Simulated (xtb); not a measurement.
C2H5, charge +1, singlet, at a GFN2-xTB geometry (a state made from the parent by changing its charge). Base run: GFN0-xTB in xtb.

The xtb input:
```
$ xtb mol.xyz --gfn 0 --chrg 1 --json

# file mol.xyz
7

C      0.73149949    -0.11379721    -0.00501534
C     -0.63067040     0.14198877    -0.00022929
H      1.47429024     0.67438726    -0.10389260
H      1.12056285    -1.12450943     0.09092181
H     -1.11179911    -0.36768008     0.86634101
H     -0.93972155     1.18105279    -0.10094890
H     -1.14830696    -0.53239995    -0.72095357
```

Each row names what was changed in the base input (with any setting that the change needs).

```json
[
 {"change": "base", "ΔE vs base (kJ/mol)": "0.00", "HOMO-LUMO gap (eV)": "4.11"},
 {"change": "etemp = 1000", "ΔE vs base (kJ/mol)": "0.00", "HOMO-LUMO gap (eV)": "4.11"},
 {"change": "acc = 1000", "ΔE vs base (kJ/mol)": "0.00", "HOMO-LUMO gap (eV)": "4.11"}
]
```
